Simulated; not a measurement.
Calculated with an electronic-structure code (gas phase, PBE0-D4/def2-TZVP geometries, no zero-point term in ΔE). CCSD(T)/CBS adds triple-zeta CCSD(T) − MP2 to the extrapolated MP2 energy (def2 sets, frozen cores). This one scheme is used for every species. DFT in def2-TZVPP. B3LYP here is the variant with VWN-RPA as its local correlation; programs differ in this. For Se outer-core shells are correlated without core-valence functions, which leaves a few kJ/mol of doubt a bond. Scalar relativity is left out up to krypton. Each species was taken in one conformer, which may not be the lowest.

Reaction (formal exchange of groups at the Se–C bond): `NC#C[SeH]` + `O=CC[SiH3]` → `O=CC([SiH3])[SeH]` + `C#CN`

```csv
species,B3LYP-D4 energy (Eh)
`NC#C[SeH]`,-2534.34283
`O=CC[SiH3]`,-444.63243
`O=CC([SiH3])[SeH]`,-2846.22063
`C#CN`,-132.75086
```

Q: Work out ΔE.

A: ΔE = (-2846.22063) + (-132.75086) − (-2534.34283) − (-444.63243) = 0.00377 Eh = +9.9 kJ/mol. CCSD(T)/CBS gives +0.7 kJ/mol.

Largest T1 diagnostic among the species: 0.014.

The D4 term adds −8.8 kJ/mol with B3LYP and −4.6 kJ/mol with PBE0; it sums over pairs of atoms, weighted by their polarisabilities, and B3LYP, whose exchange is more repulsive, gets the larger term. In def2-TZVPP, CCSD(T) changes the Hartree–Fock value by −18.3 kJ/mol (the triples alone add −3.3 kJ/mol) and MP2 changes it by −21.5 kJ/mol.

Wall times of runs on species here (6 to 11 atoms): PBE0-D4/def2-TZVPP single point (4 runs), 0.6 to 4.4 s each; CCSD(T)/def2-TZVPP single point (4 runs), 3.3 s to 5.5 min each. They ran on 2 to 4 threads of AMD EPYC 7B13 or Arm Neoverse V1 (where recorded). Some hosts were shared, so the times are rough. The program was a development build.
